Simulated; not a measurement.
Reactions of `B[SiH2]C(O)F`.

Program: an electronic-structure code. Geometries: PBE0-D4/def2-TZVP. ΔE: electronic, gas phase. CCSD(T)/CBS is the MP2 limit (def2-TZVPP, def2-QZVPP) plus CCSD(T) − MP2 in def2-TZVPP, frozen cores. This one scheme is used for every species. DFT in def2-TZVPP. B3LYP here is the variant with VWN-RPA as its local correlation; programs differ in this. Each species was taken in one conformer, which may not be the lowest.

```json
{"reaction": "`B[SiH2]C(O)F` + `CF` → `B[SiH2]CF` + `OCF`", "CCSD(T)/CBS(def2) (kcal/mol)": "-1.0"}
{"reaction": "`B[SiH2]C(O)F` + `N[SiH3]` → `B[SiH2]N[SiH3]` + `OCF`", "CCSD(T)/CBS(def2) (kcal/mol)": "?"}
{"reaction": "`B[SiH2]C(O)F` + `C=C(C)[SiH2][SiH3]` → `BC(=C)[SiH2][SiH3]` + `C[SiH2]C(O)F`", "CCSD(T)/CBS(def2) (kcal/mol)": "-19.5"}
{"reaction": "`B[SiH2]C(O)F` + `C=O` → `BC=O` + `OC(F)[SiH3]`", "CCSD(T)/CBS(def2) (kcal/mol)": "-3.0"}
{"reaction": "`B[SiH2]C(O)F` + `[SiH3][SiH2]BCl` → `B[SiH2][SiH2][SiH3]` + `OC(F)BCl`", "CCSD(T)/CBS(def2) (kcal/mol)": "-10.0"}
{"reaction": "`B[SiH2]C(O)F` + `C[SiH2]N` → `B[SiH2]N` + `C[SiH2]C(O)F`", "CCSD(T)/CBS(def2) (kcal/mol)": "?"}
{"reaction": "`B[SiH2]C(O)F` + `CCO[SiH3]` → `B[SiH2]OCC` + `OC(F)[SiH3]`", "CCSD(T)/CBS(def2) (kcal/mol)": "1.6"}
{"reaction": "`B[SiH2]C(O)F` + `CNCOC` → `BNCOC` + `C[SiH2]C(O)F`", "CCSD(T)/CBS(def2) (kcal/mol)": "-57.7"}
{"reaction": "`B[SiH2]C(O)F` + `CO[SiH](C)C` → `BO[SiH](C)C` + `C[SiH2]C(O)F`", "CCSD(T)/CBS(def2) (kcal/mol)": "-63.0"}
{"reaction": "`B[SiH2]C(O)F` + NH₃ → `B[SiH2]N` + `OCF`", "CCSD(T)/CBS(def2) (kcal/mol)": "?"}
```

(1) Fill in the missing values. (An estimate is asked.)

Largest T1 diagnostic: 0.021, for `BC=O`.

Results:

(1) The calculation gave: `B[SiH2]C(O)F` + `N[SiH3]` → `B[SiH2]N[SiH3]` + `OCF`: -19.4 kcal/mol; `B[SiH2]C(O)F` + `C[SiH2]N` → `B[SiH2]N` + `C[SiH2]C(O)F`: +0.8 kcal/mol; `B[SiH2]C(O)F` + NH₃ → `B[SiH2]N` + `OCF`: -16.0 kcal/mol.

Wall times of runs on species here (4 to 15 atoms): PBE0-D4/def2-TZVPP single point (24 runs), 0.35 to 6.5 s each; CCSD(T)/def2-QZVPP single point (4 runs), 7 to 49 s each; MP2/def2-QZVPP single point (20 runs), 4.3 to 57 s each; PBE0-D4/def2-TZVP relaxation (24 runs), 2.4 to 88 s each; PBE0-D4/def2-TZVP vibrational analysis (20 runs), 4 s to 4.9 min each; CCSD(T)/def2-TZVPP single point (24 runs), 1 s to 18 min each. They ran on 2 to 4 threads of various AMD EPYC and Arm Neoverse processors (where recorded). Some hosts were shared, and the program was a development build.
